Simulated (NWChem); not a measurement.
Species: C₅H₄O; SMILES C#CC1=COC1

```xyz
10

C     -0.0064    -2.7342     0.0000
C      0.0397    -1.5190     0.0000
C      0.0566    -0.1163     0.0000
C      0.9593     0.8924     0.0000
O      0.1008     1.9473     0.0000
C     -0.9848     0.9813     0.0000
H     -0.0390    -3.8078     0.0000
H      2.0422     1.0346     0.0000
H     -1.5980     1.0847    -0.9076
H     -1.5980     1.0847     0.9076
```
Atoms are numbered in this order, from 1.

Computed with NWChem. Medium grid unless said otherwise, to which SCAN and Minnesota functionals are sensitive. Coordinates come from a PBE0/def2-SVP optimisation. Total energies of different functionals are on different scales.

```json
[
 {"level": "PBE/def2-TZVP", "energy (Ha)": "-267.7996", "highest occupied level (eV)": "-5.30", "orbital gap (eV)": "3.72", "dipole (D)": "0.37"},
 {"level": "B3LYP/def2-TZVP", "energy (Ha)": "-268.1260", "highest occupied level (eV)": "-6.18", "orbital gap (eV)": "5.25", "dipole (D)": "0.41"},
 {"level": "r2SCAN/def2-TZVP", "energy (Ha)": "-267.9694", "highest occupied level (eV)": "-5.47", "orbital gap (eV)": "4.05", "dipole (D)": "0.37"},
 {"level": "Hartree-Fock/def2-TZVP", "energy (Ha)": "-266.4867", "highest occupied level (eV)": "-8.73", "orbital gap (eV)": "11.65", "dipole (D)": "0.62"},
 {"level": "BLYP/def2-TZVP", "energy (Ha)": "-268.0419", "highest occupied level (eV)": "-5.15", "orbital gap (eV)": "3.69", "dipole (D)": "0.37"},
 {"level": "M06-2X/def2-TZVP", "energy (Ha)": "-268.0116", "highest occupied level (eV)": "-7.55", "orbital gap (eV)": "7.70", "dipole (D)": "0.48"}
]
```
